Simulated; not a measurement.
Cost and result up the ladder for fac-MoBr3(THF)3 (C12H24Br3MoO3) (43 atoms). The state is a quartet with charge 0. Geometry: r2SCAN-D4/def2-SVP.

```xyz
43

Br    2.282   -1.975    1.948
Br   -1.358   -3.044    1.338
Br    1.152   -3.019   -1.569
C    -2.289    0.111   -0.320
C    -3.456    0.104   -1.289
C    -3.463   -1.359   -1.732
C    -1.982   -1.666   -1.885
C     1.120    0.650   -1.917
C     2.326    1.327   -2.540
C     3.423    0.306   -2.240
C     3.093   -0.129   -0.822
C     0.632    1.316    1.795
C     0.249    1.994    3.097
C     0.108    0.788    4.026
C    -0.587   -0.234    3.141
Mo    0.391   -1.515    0.324
O    -1.314   -0.781   -0.923
O     1.637    0.026   -0.712
O    -0.154    0.096    1.777
H    -1.807    1.091   -0.183
H    -2.570   -0.299    0.665
H    -4.395    0.424   -0.810
H    -3.259    0.773   -2.144
H    -3.893   -1.992   -0.938
H    -4.023   -1.537   -2.662
H    -1.708   -2.700   -1.639
H    -1.587   -1.412   -2.883
H     0.308    1.331   -1.620
H     0.711   -0.142   -2.568
H     2.185    1.519   -3.615
H     2.536    2.289   -2.041
H     3.335   -0.556   -2.922
H     4.442    0.715   -2.323
H     3.338   -1.177   -0.602
H     3.544    0.519   -0.052
H     0.386    1.886    0.886
H     1.700    1.040    1.775
H     1.008    2.718    3.428
H    -0.714    2.525    2.994
H     1.105    0.413    4.312
H    -0.462    1.000    4.943
H    -0.302   -1.274    3.343
H    -1.687   -0.148    3.159
```

The program on 4 threads of AMD EPYC 7R13 on a shared host and a share (37 GiB) of an NVIDIA H100 80GB HBM3. Times are rough, and most runs start from the orbitals of an earlier one. PBE0-D4/def2-TZVP serves as the yardstick here, not as an exact answer. Differences are given only for rows in sets of like size (and for xTB, whose basis is part of the method), since another set adds its own error. Binding counts from free atoms at the same level (Br doublet, C triplet, Mo septet, O triplet, H doublet; other spins of the atoms weren't run), without zero-point energy or a counterpoise term.

In the def2 sets Mo takes a core potential; there is no spin–orbit coupling. Correlated methods freeze 42 core orbitals; core or outer-core shells of Br, Mo are correlated, in sets that lack core-valence functions. The rows differ in basis, and correlated rows in double-zeta sets carry the largest basis error. Single mean-field runs in def2-SVP, def2-TZVP are fitted with def2-universal-jkfit. No other spin state of charge 0 was run. Another isomer (quartet) lies 0.16 eV lower at PBE0-D4/def2-TZVP; other spin states weren't run for this one.

Correlated methods converge slowly with the basis, most of all in double-zeta sets.

| level | functions | wall time | binding energy per atom (eV) | difference from PBE0-D4/def2-TZVP (eV) |
| --- | --- | --- | --- | --- |
| PBE-D4/def2-SVP | 457 | 7 s | 4.28 | – |
| PBE-D4/def2-TZVP (with forces) | 793 | 8.5 s | 4.22 | 0.07 |
| PBE0-D4/def2-TZVP | 793 | 9 s | 4.15 | 0.00 |
| PBE0-D4/def2-SVP | 457 | 9 s | 4.21 | – |
| r2SCAN-D4/def2-TZVP | 793 | 10 s | 4.14 | -0.02 |
| MP2/def2-SVP | 457 | 14 s | 4.02 | – |
| B97M-V/def2-TZVP | 793 | 14 s | 4.12 | -0.04 |
